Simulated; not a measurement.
Values are calculated unless marked as measured or tabulated.
Mc LXI, configuration [Xe] 6s1 (not the ground configuration). Code: a radial shooting solver on a logarithmic mesh with Libxc functionals. Model: scalar-relativistic Kohn-Sham, BLYP, spin-polarised, spherical densities, finite nucleus; open shells are filled with parallel spins first (spin-orbit coupling, left out, can overturn this in heavy ions); Fermi nuclear charge, rms radius 6.1 fm (estimated from 0.836 A^(1/3) + 0.57 fm).

Normalised radial functions P(r) = r R(r), r in bohr:

r	5p down	6s up
0.001257	0.0286	0.3093
0.001637	0.0423	0.3338
0.002131	0.0622	0.3508
0.002775	0.0909	0.3550
0.003613	0.1318	0.3396
0.004705	0.1886	0.2964
0.006127	0.2649	0.2170
0.007978	0.3627	0.0958
0.01039	0.4785	-0.0650
0.01353	0.5982	-0.2480
0.01761	0.6899	-0.4123
0.02293	0.6991	-0.4907
0.02986	0.5550	-0.4046
0.03889	0.2042	-0.1112
0.05063	-0.3193	0.3193
0.06593	-0.8127	0.6455
0.08585	-0.9097	0.5364
0.1118	-0.3198	-0.1103
0.1456	0.7203	-0.7994
0.1895	1.2715	-0.6459
0.2468	0.4748	0.4752
0.3214	-1.1500	1.1401
0.4185	-1.9595	0.0671
0.5449	-1.3547	-1.4787
0.7096	-0.4500	-1.4888
0.9239	-0.0663	-0.5627
1.203	-0.0036	-0.0810
1.567	-0.0001	-0.0037

5p down: eigenvalue -2964.5 eV, 3 radial nodes at r = 0.0434, 0.122, 0.267 bohr, <r> = 0.410 bohr, 90 % of the charge inside 0.572 bohr. 6s up: eigenvalue -2121.9 eV, 5 radial nodes at r = 0.00940, 0.0418, 0.108, 0.223, 0.423 bohr, <r> = 0.588 bohr, 90 % of the charge inside 0.806 bohr.

Timing: the run behind this took 0.28 s of wall time on one thread (processor not recorded).
